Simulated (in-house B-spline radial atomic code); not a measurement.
Successive ionisation energies of rutherfordium; each step leads to the configuration of the next row (after the last: [Kr] 4d10 4f11). NIST's values go from ground level to ground level; the uncertainty of those that are theory runs from under 0.1 % in few-electron ions to several per cent in heavy many-electron ones. Computed with an all-electron radial atomic-structure program (B-spline basis): non-relativistic Hartree-Fock, average of the configuration, point nuclei.

For ions that NIST doesn't list, the configuration is carried over from the isoelectronic series.

This level leaves out relativity, spin-orbit splitting included, which matters for heavy ions.

| ion | configuration | ionisation energy (eV) | tabulated value (eV) | tabulated kind | computed minus tabulated (eV) | highest orbital | largest mean radius (bohr) |
| --- | --- | --- | --- | --- | --- | --- | --- |
| Rf34+ | [Xe] 4f14 5d2 | 1097.7 | 1114 | tabulated theory | -16.3 | 5d | 0.59791 |
| Rf35+ | [Xe] 4f14 5d1 | 1136.3 | 1151 | tabulated theory | -14.7 | 5d | 0.59404 |
| Rf36+ | [Xe] 4f14 | 1307.7 | - | - | - | 5p | 0.5767 |
| Rf37+ | [Kr] 4d10 4f14 5s2 5p5 | 1347.2 | - | - | - | 5p | 0.57343 |
| Rf38+ | [Kr] 4d10 4f14 5s2 5p4 | 1387.0 | - | - | - | 5p | 0.57053 |
| Rf39+ | [Kr] 4d10 4f14 5s2 5p3 | 1427.1 | - | - | - | 5p | 0.56767 |
| Rf40+ | [Kr] 4d10 4f14 5s2 5p2 | 1467.5 | - | - | - | 5p | 0.56485 |
| Rf41+ | [Kr] 4d10 4f14 5s2 5p1 | 1508.2 | - | - | - | 5p | 0.56207 |
| Rf42+ | [Kr] 4d10 4f14 5s2 | 1616.0 | - | - | - | 5s | 0.55428 |
| Rf43+ | [Kr] 4d10 4f14 5s1 | 1659.5 | - | - | - | 5s | 0.55144 |
| Rf44+ | [Kr] 4d10 4f14 | 2303.5 | - | - | - | 4f | 0.30515 |
| Rf45+ | [Kr] 4d10 4f13 | 2384.6 | - | - | - | 4f | 0.30395 |
| Rf46+ | [Kr] 4d10 4f12 | 2466.8 | - | - | - | 4f | 0.30275 |

Time and hardware: 14 timed runs behind this took 0.06 to 0.24 s of wall time each (median 0.09 s), on one thread (processor not recorded).
